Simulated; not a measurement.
The palladium ion Pd2+, 44 electrons, occupied as [Kr] 4d8.

All-electron calculation, scalar-relativistic Kohn-Sham, PW91, spin-unpolarised, spherical densities, finite nucleus; Fermi nuclear charge, rms radius 4.5318 fm. Program: a radial shooting solver on a logarithmic mesh with Libxc functionals.

Energy parts (eV):
total: -137294.883
kinetic: 142404.275
electron-nucleus: -330646.974
Hartree: 54863.985
exchange-correlation: -3916.169

Orbitals (lengths in bohr, moments of r in powers of bohr; <r^-3> diverges for s and p1/2; r(max) is where P^2 peaks):
orbital,occ.,eigenvalue (eV),<r^4>,r(max),<r^-3>,<r^2>
1s,2,-24193.91,4.882e-06,0.02066,-,0.001371
2s,2,-3554.313,0.0008748,0.1168,-,0.02256
2p,6,-3189.656,0.0006268,0.09338,3505,0.01777
3s,2,-661.6475,0.04162,0.3418,-,0.1646
3p,6,-541.7669,0.04475,0.3350,618.3,0.1666
3d,10,-351.2433,0.04387,0.2823,84.16,0.1526
4s,2,-110.5645,1.521,0.8502,-,1.005
4p,6,-76.1787,2.350,0.9077,100.7,1.222
4d,8,-27.4038,9.726,1.074,8.178,2.258

The highest occupied level is 4d at -27.404 eV. For comparison, the ionisation energy in NIST's Atomic Spectra Database is 32.930 eV (semi-empirical). In exact Kohn-Sham theory the highest level is minus the ionisation energy, but local and semilocal functionals leave it too shallow, through self-interaction and a potential that decays too fast; potentials with the right tail come closer. The density falls to 0.001 e/bohr^3 at r = 3.37 bohr. The electron density at the nucleus is 1.36e+05 e/bohr^3 (large components only). Summed over all electrons, <r^2> = 30.42 bohr^2, which gives a Langevin (diamagnetic) susceptibility term of -24.1 x 10^-6 cm^3/mol.

Beside tabulated values, note that spin-unpolarised runs miss the spin-polarisation part of the exchange energy of open shells.

The run behind this took 0.1 s of wall time on one thread (processor not recorded).
